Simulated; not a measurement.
Pulling on the Sn1–H2 bond in BrHSn (SMILES [Br][SnH]) (multiplicity 1 held, fragments rigid). Energies count from the point at 1.785 Å.
Geometry at that point (charge 0, multiplicity 1):
```xyz
3

Sn    -0.57961    -0.48360     0.71178
H     -1.73459    -1.05599    -0.52275
Br     0.87757     0.72103    -1.00189
```

Restricted levels (R-, RO-) in cc, def2 and unpolarised 6-31G sets keep to the state of the molecule at rest. U- levels take the lowest unrestricted solution at each point, which mixes spins at long bonds. Active spaces are followed from a long bond inwards. Curves can end on different states.

Frozen-core correlation. Filled d and f shells under p-block atoms count as core.

Codes used: the program. Each number belongs to the level named beside it. In def2 rows elements past Kr take small-core potentials, without spin–orbit coupling.

```tsv
level	energy at R = 5.712 Å (kcal/mol)
U-HF/def2-SVP	43.43
U-MP2/def2-SVP	56.39
U-SCS-MP2/def2-SVP	(withheld)
R-CCSD(T)/def2-SVP	47.57
R-CCSDT/def2-SVP	60.40
R-CCSDT(Q)/def2-SVP	59.95
CASSCF(2,2)/def2-SVP	55.59
SC-NEVPT2 on CASSCF(2,2)/def2-SVP	57.11
FIC-MRCISD+Q on CASSCF(2,2)/def2-SVP	59.99
```

The R-CCSD(T) value, 47.57 kcal/mol against 59.95 from R-CCSDT(Q) and 59.99 from FIC-MRCISD+Q, is a failure of the method and not the bond's true energy: perturbative triples on a closed-shell reference overshoot as the bond breaks and pull the curve down.

**Question.** What belongs in the gaps?

**Answer.** 
- U-SCS-MP2/def2-SVP, energy at R = 5.712 Å (kcal/mol): 58.69

Doubts at one or more of the structures used: a spin-contaminated determinant (U-HF/def2-SVP, U-MP2/def2-SVP, U-SCS-MP2/def2-SVP); other coupled-cluster roots lie near (R-CCSD(T)/def2-SVP, R-CCSDT/def2-SVP, R-CCSDT(Q)/def2-SVP); T1 above 0.05 (R-CCSD(T)/def2-SVP, R-CCSDT/def2-SVP, R-CCSDT(Q)/def2-SVP); a restricted determinant that unrestricted orbitals would lower (R-CCSD(T)/def2-SVP, R-CCSDT/def2-SVP, R-CCSDT(Q)/def2-SVP).
